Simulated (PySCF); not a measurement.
Choosing a molecule for a target property.

All species are isolated and taken at one optimised geometry, non-relativistic unless stated; the electronic structure was computed with PySCF and density fitting.

Dipoles, sizes and rotational constants follow the conformer. The torsions of the flexible species, by atom-mapped SMILES:
- `[CH3:1][O:2][B:3]([O:4][CH3:5])[Si@H:6]([NH2:7])[SiH3:8]`: C1–O2–B3–O4 1°, O2–B3–O4–C5 178°, O2–B3–Si6–N7 11°, H–N7–Si6–B3 -18°, H–N7–Si6–B3 -161°
- `[CH3:1][N:2]([CH3:3])[Ge@@H:4]([NH2:5])[PH2:6]`: C1–N2–Ge4–N5 -49°, H–N5–Ge4–N2 -48°, H–N5–Ge4–N2 83°, H–P6–Ge4–N2 61°, H–P6–Ge4–N2 155°
- `[F:1][CH:2]([F:3])[O:4][c:5]1[cH:6][cH:7][cH:8][o:9]1`: F1–C2–O4–C5 -79°, C2–O4–C5–C6 -179°
- `[CH3:1][C@H:2]([F:3])[CH2:4][Br:5]`: C1–C2–C4–Br5 -177°
- `[CH3:1][CH2:2][c:3]1[cH:4][c:5]([CH3:6])[cH:7][cH:8][c:9]1[CH:10]=[O:11]`: C1–C2–C3–C4 97°, C8–C9–C10–O11 -177°

The conformers of `C=C1CCC[C@H](CF)C1`, `FC12CCC(CC1)CC2` and `CCCCC[P+](CC)(CC)CC` aren't listed.

Task: Wanted: static isotropic polarisability above 110 au (CAM-B3LYP/def2-SVPD) and vertical ionisation energy below 10 eV (ΔSCF CAM-B3LYP/def2-SVPD), at PBE0-D3(BJ)/def2-SVP geometries. Which candidate meets both?
A. `C[N](C)[Ge@@H]([NH2])[PH2]`
B. `COB(OC)[Si@H](N)[SiH3]`
C. `FC12CCC(CC1)CC2`
D. `C=C1CCC[C@H](CF)C1`

Result: B. Computed values:
| species | static isotropic polarisability | vertical ionisation energy |
| --- | --- | --- |
| FC12CCC(CC1)CC2 | 86.7 au | 10.25 eV |
| C=C1CCC[C@H](CF)C1 | 94.4 au | 9.11 eV |
| C[N](C)[Ge@@H]([NH2])[PH2] | 101.4 au | 7.93 eV |
| COB(OC)[Si@H](N)[SiH3] | 114.7 au | 8.74 eV |

Task: Wanted: HOMO energy between -11 eV and -8.2 eV (CAM-B3LYP/def2-SVPD) and lowest singlet excitation below 6.5 eV (TDDFT CAM-B3LYP/def2-SVPD), at PBE0-D3(BJ)/def2-SVP geometries. Which candidate meets both?
A. `FC(F)Oc1ccco1`
B. `FC12CCC(CC1)CC2`
C. `C=C1CCC[C@H](CF)C1`
D. `C[C@H](F)CBr`
E. `C[N](C)[Ge@@H]([NH2])[PH2]`
F. `COB(OC)[Si@H](N)[SiH3]`
G. `CCCCC[P+](CC)(CC)CC`

Result: D. Computed values:
```
                   species  HOMO energy  lowest singlet excitation
       CCCCC[P+](CC)(CC)CC    -13.25 eV                    8.71 eV
           FC12CCC(CC1)CC2     -9.57 eV                    7.91 eV
              C[C@H](F)CBr     -9.37 eV                    6.18 eV
        C=C1CCC[C@H](CF)C1     -8.39 eV                    6.90 eV
    COB(OC)[Si@H](N)[SiH3]     -8.07 eV                    5.64 eV
             FC(F)Oc1ccco1     -7.85 eV                    6.04 eV
C[N](C)[Ge@@H]([NH2])[PH2]     -7.40 eV                    5.51 eV
```

Task: Wanted: lowest triplet excitation (Tamm–Dancoff) below 3.8 eV (TDA CAM-B3LYP/def2-SVPD) and electronic spatial extent ⟨r²⟩ about the centre of nuclear charge above 1900 bohr² (CAM-B3LYP/def2-SVPD), at PBE0-D3(BJ)/def2-SVP geometries. Which candidate meets both?
A. `CCC1=C(C=O)C=CC(C)=C1`
B. `c1ccc2scnc2c1`
C. `FC(F)Oc1ccco1`
D. `COB(OC)[Si@H](N)[SiH3]`

Result: A. Computed values:
```
               species  lowest triplet excitation (Tamm–Dancoff)  electronic spatial extent ⟨r²⟩ about the centre of nuclear charge
 CCC1=C(C=O)C=CC(C)=C1                                   3.39 eV                                                         1933 bohr²
         c1ccc2scnc2c1                                   3.67 eV                                                         1177 bohr²
         FC(F)Oc1ccco1                                   3.95 eV                                                         1214 bohr²
COB(OC)[Si@H](N)[SiH3]                                   5.10 eV                                                         1810 bohr²
```

Task: Wanted: smallest rotational constant above 1 GHz (PBE0-D3(BJ)/def2-SVP) and dipole moment above 2.8 D (CAM-B3LYP/def2-SVPD), at PBE0-D3(BJ)/def2-SVP geometries. Which candidate meets both?
A. `COB(OC)[Si@H](N)[SiH3]`
B. `C[C@H](F)CBr`
C. `c1(cc(C)ccc1C=O)CC`
D. `C[N](C)[Ge@@H]([NH2])[PH2]`
E. `FC(F)Oc1ccco1`

Result: B. Computed values:
```csv
species,smallest rotational constant,dipole moment
c1(cc(C)ccc1C=O)CC,0.601 GHz,3.64 D
COB(OC)[Si@H](N)[SiH3],0.689 GHz,1.39 D
FC(F)Oc1ccco1,0.886 GHz,2.52 D
C[N](C)[Ge@@H]([NH2])[PH2],1.179 GHz,1.11 D
C[C@H](F)CBr,1.265 GHz,3.06 D
```

Wall-clock times: PBE0-D3(BJ)/def2-SVP geometry optimisation (5 runs, 11 to 23 atoms), 42 s to 3 min each; TDDFT CAM-B3LYP/def2-SVPD (9 runs, 11 to 38 atoms), 21 s to 11 min each. They ran on 1 to 2 threads of various AMD EPYC, Arm Neoverse and Intel Xeon processors (where recorded). Each time covers all that its run computed. Some hosts were shared with other jobs.
